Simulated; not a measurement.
Bond stretch in PH, singlet (an excited spin state: the ground state is a triplet).

Levels of theory: RKS-PBE = restricted PBE/cc-pVTZ; RKS-B3LYP = restricted B3LYP/cc-pVTZ run with an electronic-structure code; FCI = unnamed code with full CI/cc-pVTZ, frozen core.

Energies relative to the lowest point of each curve between 1.21 and 1.72 Å, where full CI is lowest, in kJ/mol; the last columns give the error against full CI:

| R / Å | RKS-PBE | RKS-B3LYP | FCI | RKS-PBE − FCI | RKS-B3LYP − FCI |
|---|---|---|---|---|---|
| 1.00 | 399.8 | 387.2 | 389.0 | 10.7 | -1.9 |
| 1.07 | 245.9 | 235.4 | 235.9 | 10.0 | -0.5 |
| 1.14 | 141.6 | 133.2 | 133.0 | 8.6 | 0.3 |
| 1.21 | 73.4 | 67.2 | 66.6 | 6.8 | 0.6 |
| 1.26 | 41.3 | 36.6 | 35.9 | 5.4 | 0.6 |
| 1.30 | 23.5 | 19.8 | 19.3 | 4.2 | 0.6 |
| 1.36 | 7.1 | 5.1 | 4.7 | 2.4 | 0.4 |
| 1.39 | 2.7 | 1.5 | 1.2 | 1.5 | 0.2 |
| 1.44 | 0.0 | 0.0 | 0.0 | 0.0 | 0.0 |
| 1.50 | 2.8 | 4.2 | 4.5 | -1.7 | -0.3 |
| 1.56 | 10.5 | 13.2 | 13.8 | -3.3 | -0.6 |
| 1.64 | 26.4 | 30.7 | 31.5 | -5.2 | -0.8 |
| 1.72 | 46.5 | 52.3 | 53.1 | -6.7 | -0.8 |
| 1.86 | 87.1 | 95.3 | 95.3 | -8.2 | 0.0 |
| 2.03 | 139.3 | 150.0 | 147.1 | -7.8 | 2.9 |
| 2.19 | 186.9 | 199.9 | 191.8 | -4.8 | 8.1 |
| 2.44 | 253.9 | 270.1 | 248.6 | 5.3 | 21.6 |
| 2.74 | 319.3 | 339.7 | 294.1 | 25.3 | 45.6 |
| 3.01 | 364.9 | 388.9 | 317.5 | 47.3 | 71.4 |
| 3.42 | 414.1 | 443.7 | 333.9 | 80.1 | 109.8 |
| 3.96 | 452.7 | 489.1 | 340.4 | 112.3 | 148.7 |
| 4.67 | 477.4 | 521.0 | 342.1 | 135.3 | 178.9 |

RKS-PBE is furthest from FCI at 4.67 (135.3 kJ/mol, above); its mean absolute error over the points is 22.4 kJ/mol.

RKS-B3LYP is furthest from FCI at 4.67 (178.9 kJ/mol, above); its mean absolute error over the points is 27.0 kJ/mol.

The restricted form behind RKS-PBE, RKS-B3LYP keeps the bonding electrons paired and can't separate into open-shell fragments. Also computed but left out beside FCI, since their determinant holds another spin at the minimum (<S²> over 0.7 above the pure value): UHF, UMP2, UCCSD, UCCSD(T), UKS-B3LYP, UKS-CAM-B3LYP, UKS-PBE, UKS-B3LYP/6-31G*, UKS-M06-2X/6-31G*, UHF/6-31G*, UKS-LDA (SVWN5)/6-31G*.
